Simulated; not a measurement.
The numbers below are computed, except where a source is named.
All-electron atom: Hs4+ in [Hg] 5f14 6p5 6d4 7p1 (not the ground configuration). Code: a radial shooting solver on a logarithmic mesh with Libxc functionals. Model: scalar-relativistic Kohn-Sham, PBE, spin-polarised, spherical densities, point nucleus; open shells are filled with parallel spins first (spin-orbit coupling, left out, can overturn this in heavy ions).

Unscreened Slater integrals over Kohn-Sham orbitals (cm^-1). They are taken over the spin-up orbitals. Empty in this configuration: 7s.

\begin{tabular}{lr}
integral & value \\ \hline
F0(7p,7p) & 70322 \\
F2(7p,7p) & 39067 \\
F0(7p,6d) & 82455 \\
F2(7p,6d) & 33417 \\
G1(7p,6d) & 15116 \\
G3(7p,6d) & 12904 \\
F0(7p,5f) & 90719 \\
F2(7p,5f) & 17125 \\
G2(7p,5f) & 4371.3 \\
G4(7p,5f) & 4018.6 \\
F0(7p,6p) & 86468 \\
F2(7p,6p) & 26077 \\
G0(7p,6p) & 4622.2 \\
G2(7p,6p) & 6673.6 \\
F0(7p,7s) & 77327 \\
G1(7p,7s) & 42171 \\
F0(6d,6d) & 116490 \\
F2(6d,6d) & 63559 \\
F4(6d,6d) & 43169 \\
F0(6d,5f) & 142930 \\
F2(6d,5f) & 45454 \\
F4(6d,5f) & 23318 \\
G1(6d,5f) & 17284 \\
G3(6d,5f) & 15218 \\
G5(6d,5f) & 12185 \\
F0(6d,6p) & 131000 \\
F2(6d,6p) & 66231 \\
G1(6d,6p) & 74939 \\
G3(6d,6p) & 47623 \\
F0(6d,7s) & 98497 \\
G2(6d,7s) & 34097 \\
F0(5f,5f) & 248520 \\
F2(5f,5f) & 126100 \\
F4(5f,5f) & 83705 \\
F6(5f,5f) & 62039 \\
F0(5f,6p) & 181570 \\
F2(5f,6p) & 75066 \\
G2(5f,6p) & 38903 \\
G4(5f,6p) & 30518 \\
F0(5f,7s) & 112000 \\
G3(5f,7s) & 6400.9 \\
F0(6p,6p) & 156120 \\
F2(6p,6p) & 86082 \\
F0(6p,7s) & 105380 \\
G1(6p,7s) & 13823 \\
F0(7s,7s) & 88918 \\
\end{tabular}

Derived for the open shells (J is the average intra-shell exchange parameter used in DFT+U). 6p: J = F2/5 = 17220 cm^-1. 6d: Racah B = F2/49 - 5 F4/441 = 807.7 cm^-1, C = 35 F4/441 = 3426 cm^-1, C/B = 4.24, F4/F2 = 0.679, J = (F2 + F4)/14 = 7623 cm^-1. 7p: J = F2/5 = 7813 cm^-1.

Timing: the run behind this took 0.43 s of wall time on one thread (processor not recorded).
